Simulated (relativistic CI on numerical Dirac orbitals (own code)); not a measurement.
## Fl112+: sensitivity of the levels to the model

Base calculation: Dirac-Coulomb-Breit CI, separate exchange-only KLI orbitals for each configuration, model QED, unscaled Slater integrals.

Configuration list: 1s2, 1s 2s, 1s 2p, 1s 3s, 1s 3p, 1s 3d, 1s 4s, 1s 4p, 1s 4d, 1s 4f, 1s 5s, 1s 5p, 1s 5d, 1s 5f, 1s 5g, 1s 6s, 1s 6p, 1s 6d, 2s2. Levels of other configurations are missing.

Variants: (1) P86 correlation estimate; (2) Breit term removed; (3) non-relativistic limit. Shifts of the energy above 1s2 1S_0, in eV, for the lowest level and the first level of each name with at least 55 % of one term (blank where a level changes its place among those of its configuration and J or its character, or is not in the variant):

```
      Level    Base  Δ(1)  Δ(2)    Δ(3)
   1s2 1S_0       0     0     0       0
1s 2p 3P°_1  162176    +2  +713  -30838
 1s 2s 3S_1  162226    +2  +715  -31000
1s 2p 3P°_0  162493    +2  +359  -31155
 1s 2s 1S_0  162742    +2  +542  -31382
1s 2p 3P°_2  175687    +2  +699  -44349
1s 2p 1P°_1  175764    +2  +673  -44323
1s 3p 3P°_1  196611    +3  +713  -41091
 1s 3s 3S_1  196639    +3  +713  -41150
1s 3p 3P°_0  196688    +3  +628  -41168
 1s 3s 1S_0  196773    +3  +666  -41248
1s 3p 3P°_2  200637    +3  +709  -45117
 1s 3d 3D_2  200637    +3  +718  -45098
 1s 3d 3D_1  200653    +3  +702  -45113
```

At this charge energies of transitions that change n are usually good to better than 1 %, and those within a shell (Δn = 0) to a few per cent.

Ionisation energy from the two ground configurations alone: base 221149 eV; Breit term removed 221864 eV.

LS names give the leading component of a level, which can be under half, so a name can repeat, a term be missing and a line seem to break the LS rules.

Cost: 4 timed runs behind this took 0.39 to 5.8 s of wall time each, on one thread (processor not recorded).
